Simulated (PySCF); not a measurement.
**Dipole response of Po²⁺ (polonium, charge +2)**

[Xe] 4f14 5d10 6s2 6p2, high-spin 3P determinant. All numbers are calculated (PySCF 2.14, scalar relativity by spin-free X2C-1e, in aug-cc-pwCVTZ-DK3). Coupled (time-dependent) response in atomic units; α is the mean over directions.

```
method  mean α (bohr³)         α xx, yy, zz  C₆ (like pair)  S(−4)
  TPSS           16.52  15.17, 17.19, 17.19           131.6  56.75
```

S(−4) is the Cauchy moment in α(ω) = α(0) + S(−4) ω² + …

Spin-orbit coupling is absent.

α(iu) at TPSS:

| u (hartree) | α(iu) (bohr³) |
| --- | --- |
| 0 | 16.52 |
| 0.0500 | 16.38 |
| 0.100 | 15.98 |
| 0.200 | 14.58 |
| 0.300 | 12.82 |
| 0.500 | 9.557 |
| 0.750 | 6.783 |
| 1.00 | 5.102 |
| 1.50 | 3.301 |
| 2.00 | 2.370 |
| 3.00 | 1.420 |
| 5.00 | 0.6743 |

A single London oscillator, α(iu) = α/(1 + u²/ω²), gives C₆ = (3/4) ω α². Matching the computed C₆ needs ω = 4 × 131.6 / (3 × 16.52²) = 0.643 hartree.

For an ion, C₆ is the dispersion term alone; charge-induced terms of lower order in 1/R come first.

The components differ because the open shell of this determinant is not spherical; for a pure term their mean is the scalar polarisability.

Spin-orbit coupling is strong in this species (close to jj coupling), so the high-spin LS determinant is a model state, not a physical level.
